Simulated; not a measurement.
C2H11BOSi, SMILES `C[BH-](C)[OH+][SiH3]`. The species carries charge 0 and has multiplicity 1.

```xyz
16

C    -1.141    0.362    1.557
B    -0.054    0.431    0.400
C    -0.162    1.613   -0.667
O    -0.262   -1.002   -0.519
Si    1.258   -1.732   -0.708
H    -1.074   -0.548    2.160
H    -2.167    0.436    1.177
H    -1.002    1.205    2.242
H     1.095    0.199    0.771
H     0.020    2.572   -0.170
H     0.565    1.546   -1.484
H    -1.164    1.690   -1.111
H    -0.816   -0.875   -1.296
H     2.251   -0.784   -1.254
H     1.639   -2.295    0.599
H     1.016   -2.817   -1.696
```

(1) What are the harmonic wavenumbers in cm⁻¹ at PBE0-D4/def2-TZVP (finite differences of forces, unscaled)? (Best estimate.)

(2) Is this a minimum?

(3) Give the ideal-gas thermochemistry at 298.15 K and 1 bar (rigid rotor, harmonic oscillator; point group C1, symmetry number 1).

(4) Rotational constants (cm⁻¹)?

Results:

(1) Computed: 60, 123, 183, 208, 225, 261, 292, 345, 365, 493, 662, 693, 745, 769, 777, 795, 912, 936, 960, 968, 986, 1009, 1071, 1157, 1185, 1326, 1330, 1457, 1458, 1471, 1475, 2218, 2273, 2301, 2366, 3008, 3021, 3072, 3086, 3097, 3101, 3861.

(2) Yes, all 42 modes are real.

(3) Zero-point energy 335.6 kJ/mol; H(298) − E = 361.1 kJ/mol; entropy 371.9 J/(mol·K), of which translation 165.0, rotation 113.2, vibration 93.7; G(298) − E = 250.3 kJ/mol. Modes under 100 cm⁻¹ are hindered rotations or soft bends, so the harmonic entropy is rough.

(4) 0.1938, 0.07151, 0.0599.

Wall times of runs on this molecule (16 atoms): PBE0-D4/def2-TZVP relaxation, 38 s; PBE0-D4/def2-TZVP vibrational analysis, 4.8 min. They ran on 4 threads of Arm Neoverse V1. The hosts were shared, and the program was a development build.
